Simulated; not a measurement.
Polarisabilities and homonuclear dispersion coefficients (atomic units). Method: scalar-relativistic Kohn-Sham, LDA (Slater exchange, Perdew-Wang correlation), spin-polarised, spherical densities, finite nucleus; open shells are filled with parallel spins first (spin-orbit coupling, left out, can overturn this in heavy ions); Fermi nuclear charge, rms radius of each element as measured or else 0.836 A^(1/3) + 0.57 fm; computed with a radial shooting solver on a logarithmic mesh with Libxc functionals. Response by self-consistent Sternheimer equations with the Hartree and adiabatic LDA kernel, the relativistic mass of each level held fixed and spin-orbit coupling left out. For heavy and open-shell atoms this level of theory can miss by tens of per cent. "Uncoupled" leaves out the induced potential. Quadrupole and octupole values are given only where no p, d or f shell is open.

| species | configuration | alpha1 (bohr^3) | alpha1, uncoupled | C6 | recommended alpha1 |
|---|---|---|---|---|---|
| Pt | [Xe] 4f14 5d9 6s1 | 37.72 | 71.53 | 363.8 | 48 +/- 4 |
| Pt+ | [Xe] 4f14 5d9 | 16.13 | 27.78 | 121.6 | - |
| Pt2+ | [Xe] 4f14 5d8 | 9.726 | 15.75 | 64.06 | - |
| Pt3+ | [Xe] 4f14 5d7 | 6.496 | 10.07 | 37.70 | - |
| Pt4+ | [Xe] 4f14 5d6 | 4.606 | 6.941 | 23.71 | - |
| Pt5+ | [Xe] 4f14 5d5 | 3.401 | 5.036 | 15.61 | - |
| Pt6+ | [Xe] 4f14 5d4 | 2.606 | 3.868 | 10.71 | - |

Recommended values: Schwerdtfeger and Nagle, table of static dipole polarisabilities (2023 update), measured or computed.

Timing: 7 timed runs behind this took 2.3 to 7 s of wall time each (median 2.5 s), on one thread (processor not recorded).
